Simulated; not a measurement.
Dy3+, configuration [Kr] 4d10 4f9 5s2 5p5 5d1 (not the ground configuration).

Method: Dirac Kohn-Sham, Wu-Cohen GGA, spin-unpolarised, spherical densities, point nucleus; open shells fill j = l - 1/2 first; computed with a radial shooting solver on a logarithmic mesh with Libxc functionals.

Energy parts (hartree):
| part | energy |
|---|---|
| total | -12164.7141 |
| kinetic | 13346.6057 |
| electron-nucleus | -29921.0970 |
| Hartree | 4672.0803 |
| exchange-correlation | -262.3031 |

Orbitals (lengths in bohr, moments of r in powers of bohr):
orbital  occ.  eigenvalue (hartree)   <1/r>      <r^2>       <r^4>  small-component weight
1s1/2       2             -1970.956   74.58  0.0006094   9.916e-07                6.07e-02
2s1/2       2             -329.1005   17.86   0.009461   0.0001553                1.35e-02
2p1/2       2             -313.0749   17.84   0.006846  0.00009555                1.35e-02
2p3/2       4             -283.6631   15.62   0.008073   0.0001279                1.25e-02
3s1/2       2             -74.26408   6.524    0.06279    0.005963                4.31e-03
3p1/2       2             -67.27111   6.440    0.05829    0.005385                4.25e-03
3p3/2       4             -61.16489   5.875    0.06524    0.006693                3.96e-03
3d3/2       4             -49.13595   5.757    0.05172    0.004773                3.84e-03
3d5/2       6             -47.80277   5.618    0.05366    0.005104                3.75e-03
4s1/2       2             -15.72471   2.730     0.3167      0.1460                1.38e-03
4p1/2       2             -12.96557   2.623     0.3319      0.1649                1.30e-03
4p3/2       4             -11.59580   2.429     0.3701      0.2051                1.19e-03
4d3/2       4              -7.04902   2.210     0.4204      0.2878                1.02e-03
4d5/2       6              -6.80027   2.163     0.4354      0.3088                9.92e-04
5s1/2       2              -2.95361   1.053      1.807       4.788                2.99e-04
5p1/2       2              -2.17803  0.9384      2.233       7.537                2.43e-04
5p3/2       3              -1.98350  0.8735      2.518       9.576                2.16e-04
4f5/2       6              -1.38266   1.638     0.8117       1.687                6.10e-04
4f7/2       3              -1.34766   1.617     0.8361       1.800                5.98e-04
5d3/2       1              -0.97040  0.6250      4.816       38.01                1.14e-04
5d5/2       0              -0.95126  0.6126      4.991       40.74                1.10e-04
6s1/2       0              -0.87073  0.4272      10.09       143.9                6.35e-05
6p1/2       0              -0.68495  0.3692      13.40       254.2                4.93e-05
6p3/2       0              -0.65185  0.3519      14.64       301.9                4.59e-05

The highest occupied level is 5d3/2 at -26.406 eV. The density falls to 0.001 e/bohr^3 at r = 3.42 bohr. Summed over all electrons, <r^2> = 36.00 bohr^2, which gives a Langevin (diamagnetic) susceptibility term of -28.5 x 10^-6 cm^3/mol.

Time and hardware: the calculation behind this took 0.17 s of wall time on one thread (processor not recorded).
